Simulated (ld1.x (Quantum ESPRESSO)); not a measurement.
# How hard is this B (Z = 5) PAW potential?

```
Element                 : B
Generator               : ld1.x (Quantum ESPRESSO) 7.5
Type                    : PAW
Functional              : PBE
Relativity              : non-relativistic
Frozen core             : [He]
Valence charge          : 3
Reference configuration : 2s2 2p1
Partial waves           : 2s (bound): rcut 1.25, rcutus 1.30 bohr; 2s channel at 1.1 Ry: rcut 1.25, rcutus 1.30 bohr; 2p (bound): rcut 2.65, rcutus 3.55 bohr; 2p channel at 2.95 Ry: rcut 2.65, rcutus 3.55 bohr
Local potential         : all-electron potential smoothed inside 1.15 bohr (lloc = -1)
Core correction         : Bessel-smoothed model core, default radius (core density twice the valence density)
Augmentation charge     : BESSEL, radius 1.05 bohr
```

The pseudo-atom Hamiltonian at the reference potential is diagonalised in spherical Bessel functions j_l(qr) that vanish at 20 bohr, with q² up to the cutoff. All-electron valence levels (Ry): 2s -0.6937, 2p -0.2652.

Question: How do the lowest levels (Ry) of each channel move with the cutoff, and are there ghosts?

Answer:

```csv
cutoff (Ry),s #1,s #2,p #1,d #1,f #1,f #2,Σ f·Δε (mRy)
8,-0.6802,-0.0114,-0.2652,0.0662,0.1130,0.2441,27.2
10,-0.6841,-0.0116,-0.2652,0.0662,0.1130,0.2441,19.4
12,-0.6877,-0.0118,-0.2652,0.0662,0.1130,0.2441,12.1
15,-0.6905,-0.0120,-0.2652,0.0662,0.1130,0.2441,6.5
18,-0.6928,-0.0122,-0.2652,0.0662,0.1130,0.2441,1.9
21,-0.6934,-0.0122,-0.2652,0.0662,0.1130,0.2441,0.7
25,-0.6936,-0.0123,-0.2652,0.0662,0.1130,0.2441,0.3
30,-0.6937,-0.0123,-0.2652,0.0662,0.1130,0.2441,0.2
400,-0.6937,-0.0123,-0.2652,0.0662,0.1130,0.2441,0.0
```

Result: no extra level below or beside the all-electron valence levels (s, p, d, f tested); 10 mRy is reached at 15 Ry and 1 mRy at 21 Ry.

Test run stopped at test 1 of 7 (negative rho).

Time and hardware: the calculation behind this took 0.76 s (wall time) on one thread (processor not recorded).
